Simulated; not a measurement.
The numbers below are computed, except where a source is named.
Lr II, configuration [Xe] 4f14 5d10 5f14 6p6 7s2 6d2 (not the ground configuration).

Code: a radial shooting solver on a logarithmic mesh with Libxc functionals. Model: Dirac Kohn-Sham, LDA (Slater exchange, Perdew-Wang correlation), spin-unpolarised, spherical densities, finite nucleus; open shells are shared between the two j in proportion to 2j + 1; Fermi nuclear charge, rms radius 5.95 fm (estimated from 0.836 A^(1/3) + 0.57 fm).

Energy parts (Ry):
total: -75405.6799
kinetic: 99186.2975
electron-nucleus: -200973.2009
Hartree: 27531.8191
exchange-correlation: -1150.5956

Orbitals (lengths in bohr, moments of r in powers of bohr):
| orbital | occ. | eigenvalue (Ry) | <r^4> |
|---|---|---|---|
| 1s1/2 | 2 | -11257.19 | 1.050e-07 |
| 2s1/2 | 2 | -2200.319 | 0.00001334 |
| 2p1/2 | 2 | -2135.017 | 7.279e-06 |
| 2p3/2 | 4 | -1633.527 | 0.00001721 |
| 3s1/2 | 2 | -575.4806 | 0.0004747 |
| 3p1/2 | 2 | -544.4867 | 0.0003914 |
| 3p3/2 | 4 | -425.5945 | 0.0007293 |
| 3d3/2 | 4 | -376.6702 | 0.0004476 |
| 3d5/2 | 6 | -354.3663 | 0.0005295 |
| 4s1/2 | 2 | -156.6495 | 0.009147 |
| 4p1/2 | 2 | -141.9889 | 0.009004 |
| 4p3/2 | 4 | -109.2728 | 0.01556 |
| 4d3/2 | 4 | -86.13336 | 0.01530 |
| 4d5/2 | 6 | -80.43134 | 0.01761 |
| 4f5/2 | 6 | -49.90738 | 0.01577 |
| 4f7/2 | 8 | -48.29546 | 0.01684 |
| 5s1/2 | 2 | -37.64131 | 0.1441 |
| 5p1/2 | 2 | -31.43294 | 0.1635 |
| 5p3/2 | 4 | -22.68760 | 0.2876 |
| 5d3/2 | 4 | -13.60166 | 0.4264 |
| 5d5/2 | 6 | -12.32037 | 0.5009 |
| 6s1/2 | 0 | -6.33777 | 3.224 |
| 6p1/2 | 2 | -4.39053 | 4.870 |
| 6p3/2 | 4 | -2.91948 | 10.34 |
| 5f5/2 | 6 | -2.18376 | 2.219 |
| 5f7/2 | 8 | -1.97906 | 2.549 |
| 7s1/2 | 2 | -0.97120 | 145.4 |
| 6d3/2 | 0.8 | -0.87435 | 58.54 |
| 6d5/2 | 1.2 | -0.77999 | 76.33 |
| 7p1/2 | 0 | -0.60784 | 327.3 |
| 7p3/2 | 0 | -0.46293 | 647.7 |

The highest occupied level is 6d5/2 at -10.612 eV. The configuration is held as typed, so some empty levels lie below it. Summed over all electrons, <r^2> = 74.25 bohr^2, which gives a Langevin (diamagnetic) susceptibility term of -58.8 x 10^-6 cm^3/mol.

The run behind this needed 0.19 s on one thread (processor not recorded).
